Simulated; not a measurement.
`O[B](F)[InH2]` + `C=COC(C)C` → `CC(C)OB(O)F` + `C=[CH][InH2]`  (formal exchange of groups at a B–In bond)

Program: an electronic-structure code. Geometries: PBE0-D4/def2-TZVP. ΔE: electronic, gas phase. CBS: MP2 limit from def2 TZ/QZ plus the TZ coupled-cluster correction, frozen cores. DFT in def2-TZVPP. Elements past krypton have def2 core potentials. For In outer-core shells are correlated without core-valence functions, which leaves a few kJ/mol of doubt a bond. One conformer a species, not always the lowest.

```json
{"level": "PBE-D4", "ΔE (eV)": "-1.58"}
{"level": "PBE", "ΔE (eV)": "-1.58"}
```

Q: What does CCSD(T)/CBS give? (An estimate is asked.)

A: The calculation gave: -1.89 eV. The listed levels differ from it by 0.31, 0.31 eV.

Largest T1 diagnostic among the species: 0.014.

In def2-TZVPP, CCSD(T) changes the Hartree–Fock value by +0.21 eV (the triples alone add +0.04 eV) and MP2 changes it by +0.16 eV. From PBE to PBE0 (25 % exact exchange), in def2-TZVPP and without D4, ΔE moves by −0.13 eV.

CCSD(T)/CBS has its own doubt, a few kJ/mol and more with outer-core shells, so smaller differences from it don't rank the levels.

Wall-clock times of runs on species here: PBE0-D4/def2-TZVP vibrational analysis (3 runs), 51 s to 2.5 min each. They ran on 2 to 4 threads of various AMD EPYC and Arm Neoverse processors, plus one NVIDIA H100 GPU for one of the runs. Shared hosts and GPUs; development build.
